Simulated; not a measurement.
C2H3NSi, SMILES `N#C[C][SiH3]` (charge 0, multiplicity 1).

Cartesian coordinates (Å):
```xyz
7

N      2.7254    -0.9295     0.5459
C      1.7841    -0.4195     0.0492
C      0.7768     0.1897    -0.5947
Si    -0.9744     0.3129    -0.0430
H     -1.2509     0.1937     1.4124
H     -1.4769    -0.8900    -0.7727
H     -1.5842     1.5427    -0.5972
```
Charge 0, multiplicity 1.

Task: Give the natural occupations of the active orbitals, the CASSCF energy and the corrected energy for frozen-core fic-MRCISD+Q@CASSCF(6e,6o)/cc-pVTZ // PBE0-D3(BJ)/def2-TZVP.

Result: 
| Property | Value |
|---|---|
| natural occupations | 1.98, 1.95, 1.93, 0.07, 0.05, 0.02 |
| CASSCF energy | -420.8922 Ha |
| corrected energy | -421.4121 Ha |
| weight of the reference | 0.870 |
